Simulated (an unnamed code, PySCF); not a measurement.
This PySCF input computes a BLYP/def2-TZVPD energy:

```python
from pyscf import gto, scf, dft

mol = gto.M(
    atom='''
    N     0.12844904    1.02940642   -0.63494246
    H    -0.20449131    0.91429197   -1.58578061
    H    -0.39642999    1.78628645   -0.21088064
    H     1.10152442    1.31131656   -0.67789342
    F    -0.15013623   -1.20321022    0.74214542
    H    -0.04852034   -0.38884796    0.23984315
    ''',
    basis='def2-tzvpd',
    charge=0,
    spin=0,
    verbose=4,
)

mf = dft.RKS(mol, xc='blyp').density_fit(auxbasis='def2-universal-jkfit')
mf.grids.level = 3
mf.conv_tol = 1e-9
mf.max_cycle = 100
mf.max_memory = 1500
mf.kernel()
if not mf.converged:
    mf = mf.newton()
    mf.kernel(mf.make_rdm1())
mf.analyze()
```

Task: Write an input for the same energy in the unnamed code and say what it gives.

Result: 
Unnamed-code input:
```yaml
crystal:
  periodic: [false, false, false]
  atoms:
    - {symbol: N, position_ang: [0.12844904, 1.02940642, -0.63494246]}
    - {symbol: H, position_ang: [-0.20449131, 0.91429197, -1.58578061]}
    - {symbol: H, position_ang: [-0.39642999, 1.78628645, -0.21088064]}
    - {symbol: H, position_ang: [1.10152442, 1.31131656, -0.67789342]}
    - {symbol: F, position_ang: [-0.15013623, -1.20321022, 0.74214542]}
    - {symbol: H, position_ang: [-0.04852034, -0.38884796, 0.23984315]}
basis:
  gaussian:
    orbitals: def2-TZVPD
hamiltonian:
  xc: {name: BLYP}
output: {forces: true}
```
It gives -157.06481 Eh, and PySCF -157.06488 Eh, a difference of 0.07 mEh, from the treatment of integrals and grids.
